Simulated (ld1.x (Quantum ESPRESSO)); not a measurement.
Rn (Z = 86): one change to a TM potential, before and after

* Element: radon (Rn)
* Generator: ld1.x (Quantum ESPRESSO) 7.5
* Type: norm-conserving Troullier–Martins (Kleinman–Bylander form)
* Functional: BLYP
* Relativity: scalar-relativistic
* Frozen core: [Xe] 4f14
* Valence charge: 18
* Reference configuration: 5d10 6s2 6p6
* Partial waves: 6s (bound): rc 1.60 bohr; 6p (bound): rc 1.75 bohr; 5d (bound): rc 1.05 bohr
* Local potential: all-electron potential smoothed inside 1.40 bohr (lloc = -1)
* Core correction: Bessel-smoothed model core, default radius (core density twice the valence density)

All-electron outer shells of the reference configuration (BLYP, scalar-relativistic, ld1.x):

```csv
shell,level (eV),outermost node (bohr),outermost maximum (bohr)
5s,-201.47,0.42,0.72
5p,-127.54,0.45,0.81
5d,-46.04,0.48,0.94
6s,-21.75,0.90,1.64
6p,-7.54,1.04,2.06
```

Change: all radii but the core radius scaled by about 1.29 (s 2.06, p 2.26, d 1.36 bohr); local potential all-electron potential smoothed inside 1.80 bohr (lloc = -1).

Cutoffs: the cutoffs (Ry, on a coarse ladder) from which the occupation-weighted sum of valence levels, in a spherical-Bessel basis at the reference potential, stays within 10 and 1 mRy of its value at 400 Ry; they do not see the model core or the augmentation charge, which bear on the density cutoff. Errors are all-electron minus pseudo energies relative to the spin-unpolarised reference configuration.

Question: Predict the effect on cutoff, ghosts and configuration errors.

Answer: The potential gets softer (110 Ry and 180 Ry → 70 Ry and 120 Ry); the bound ghosts move from p, s to s; of the 7 tests that both files solve, the error grows in 1 and shrinks in 5 by more than 15 % and 0.3 meV (median size 21.3 → 14.6 meV). A larger radius leaves more room for a smooth pseudo-wave, so fewer plane waves are needed.

```csv
quantity,base,changed
"cutoff, loose",110 Ry,70 Ry
"cutoff, tight",180 Ry,120 Ry
loose cutoff by channel (10 mRy a level),"s 30 Ry, p 30 Ry, d 55 Ry","s 30 Ry, p 12 Ry, d 55 Ry"
bound ghosts,"s, p",s
"error for 5d10 6s2 6p5, meV [ΔE 11.57 eV]",-7.5,+0.4
"error for 5d10 6s2 6p4, meV [ΔE 31.79 eV]",-21,+14
"error for 5d10 6s2 6p3, meV [ΔE 61.36 eV]",-39,+42
"error for 5d10 6s2 6p2, meV [ΔE 100.87 eV]",-53,+67
"error for 5d10 6s2 6p5.5, meV [ΔE 4.76 eV]",-2.9,-1.1
"error for 5d9 6s2 6p6, meV [ΔE 53.03 eV]",-329,-75
"error for 5d10 6s1 6p6, meV [ΔE 26.59 eV]",-20,+15
```

 A true bound ghost makes a file unfit for plane-wave use even where its test errors are small: the radial tests pick states by their node count and pass the ghost by.

Of two timed runs behind this, the shorter needed 1.8 s of wall time and the longer 2.6 s, on one thread (processor not recorded).
